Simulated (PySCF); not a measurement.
These 2 structures share the formula C3H6F2O2Si. Theory: PBE0-D3(BJ)/def2-SVP geometry optimisation, gas phase (PySCF). One conformer each; no zero-point energy, no entropy. No frequencies were run at this level. Point groups hold within 0.08 Å.

Question: Rank from lowest to highest electronic energy at this level (kJ/mol).
A. `[CH2:1]=[C:2]([O:3][SiH3:4])[O:5][CH:6]([F:7])[F:8]` with C1–C2–O3–Si4 -169°, C1–C2–O5–C6 24°, C2–O5–C6–F7 160°
B. `[O:1]=[C:2]([CH2:3][CH:4]([F:5])[F:6])[O:7][SiH3:8]` with O1–C2–C3–C4 -26°, C2–C3–C4–F5 -72°, O1–C2–O7–Si8 0°

Answer: B (0.0), A (115.3).

As drawn, the lower has a C=O bond and a C(=O)–O unit, which the higher lacks; the higher has a C=C bond outside aromatic rings, which the lower lacks.

```
            SMILES      E (Eh)  E rel (kJ/mol)  dipole (D)  point group       A, B, C (MHz)
O=C(CC(F)F)O[SiH3]  -756.56038             0.0        2.41           C1  5114, 708.5, 687.2
C=C(O[SiH3])OC(F)F  -756.51645           115.3        1.40           C1   2800, 1077, 815.9
```

Q: How do the relative energies change in single points at PBE0/pcSseg-1 (no added dispersion term) on the same geometries?

A: 
```csv
SMILES,PBE0-D3(BJ)/def2-SVP (kJ/mol),PBE0/pcSseg-1 (kJ/mol),shift
O=C(CC(F)F)O[SiH3],0.0,0.0,0.0
C=C(O[SiH3])OC(F)F,115.3,123.2,+7.9
```

Each column counts from its own lowest isomer. The order is unchanged; the largest shift is 7.9 kJ/mol.

Wall times with 14 atoms in the input: PBE0/pcSseg-1 NMR shielding (2 runs), 68 to 69 s each; PBE0-D3(BJ)/def2-SVP geometry optimisation (2 runs), 2.8 to 4.1 min each. They ran on one thread of Intel Xeon at 2.5 GHz. The times give a sense of scale, and aren't a controlled comparison. The hosts were shared with other jobs, which can slow a run.
